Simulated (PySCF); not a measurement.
Computed shifts of a molecule C₅H₆O₂, PBE/pcSseg-1 in PySCF, GIAO, gas phase, equivalent atoms averaged, in ppm (number of nuclei): ¹³C: 198.3 (1), 161.8 (1), 112.8 (1), 86.4 (1), 49.0 (1). ¹H: 9.91 (1), 7.21 (1), 5.48 (2), 3.41 (1), 3.13 (1). References: ¹⁷O against H2O (σ = 334.3 ppm); ¹³C against TMS (σ = 182.0 ppm); ¹H against TMS (σ = 31.49 ppm), references at their B3LYP-D3(BJ)/def2-TZVP geometries, non-relativistic. Coordinates come from a PBE0-D3(BJ)/def2-SVP optimisation. One conformer was computed; it need not be the lowest.

Q: Which molecule gave these data?
(A) O=C[C@@H]1CCC1=O
(B) C=C=C1OC(C)O1
(C) O=CCC1=COC1
(D) OCc1ccoc1

A: C, O=CCC1=COC1
